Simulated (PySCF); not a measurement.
# Worked example: chemical shift, span and skew from a shielding tensor

B(H)2(Me)(PH3) (CH8BP), SMILES BC.P (of its parts, which are bonded in the computed structure), neutral, multiplicity 1. Atoms are numbered in the order given.

```xyz
11

B      0.7691     0.6610     0.0000
H      1.4495     0.5640    -1.0147
H      1.4495     0.5640     1.0147
C     -0.3534     1.8237     0.0000
H      0.1598     2.8010     0.0000
H     -1.0060     1.8151    -0.8909
H     -1.0060     1.8151     0.8909
P     -0.1066    -1.1105     0.0000
H     -0.9605    -1.4546     1.0800
H     -0.9605    -1.4546    -1.0800
H      0.7482    -2.2394     0.0000
```

Geometry: B3LYP-D3(BJ)/def2-SVP.

GIAO shieldings from HF/pcSseg-1 (PySCF), non-relativistic, no solvent. The symmetric part of the tensor of C4 has the principal values 189.4, 193.0, 196.0 ppm. The same nucleus in TMS has σ = 192.6 ppm at this level (PySCF, at its B3LYP-D3(BJ)/def2-TZVP geometry).

### Question
Work out the isotropic shielding, the ¹³C shift against TMS, the span and the skew.

### Answer

σ(iso) = (σ11 + σ22 + σ33)/3 = 192.8 ppm. δ = σ(ref) − σ(iso) = 192.6 − (192.8) = -0.2 ppm.
Span Ω = σ33 − σ11 = 6.6 ppm. Skew κ = 3(σ(iso) − σ22)/Ω = -0.09. Tumbling in solution averages the tensor to δ; in a static solid the shielding alone would spread this spin-1/2 line over Ω.
